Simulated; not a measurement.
Problem. These are the eigenvalues of the occupied orbitals of an atom or ion with whole-number occupations (hartree). All-electron calculation, Dirac Kohn-Sham, relativistic LDA (MacDonald-Vosko exchange, VWN5 correlation), spin-unpolarised, spherical densities, finite nucleus; Fermi nuclear charge, rms radius of each element as measured or else 0.836 A^(1/3) + 0.57 fm. Program: a radial shooting solver on a logarithmic mesh with Libxc functionals.

1s1/2: -6183.303
2s1/2: -1243.835
2p1/2: -1209.246
2p3/2: -906.7241
3s1/2: -342.2588
3p1/2: -325.7824
3p3/2: -253.2603
3d3/2: -227.6375
3d5/2: -214.4381
4s1/2: -107.7001
4p1/2: -99.80208
4p3/2: -79.41744
4d3/2: -67.09450
4d5/2: -63.61322
4f5/2: -47.34052
4f7/2: -46.32706
5s1/2: -39.24107
5p1/2: -35.77276
5p3/2: -29.87984
5d3/2: -24.72332
5d5/2: -23.80458
6s1/2: -18.44853
5f5/2: -17.57638
5f7/2: -17.35965

Which element is it, and in what charge state? The configuration may be excited.

Solution. Z = 107, bohrium, charge +21: Bh21+ in [Hg] 5f(5/2: 5, 7/2: 1). The list shows which subshells hold electrons but not how many an open one holds; the 1s level, -6183.3 hartree, gives Z - s = 111.2 by -(Z - s)^2/2, which with screening and relativity narrows Z to a few neighbours, and the depths of the outer levels then fix element, charge and occupations together.

Run time: the calculation behind this took 0.2 s of wall time on one thread (processor not recorded).
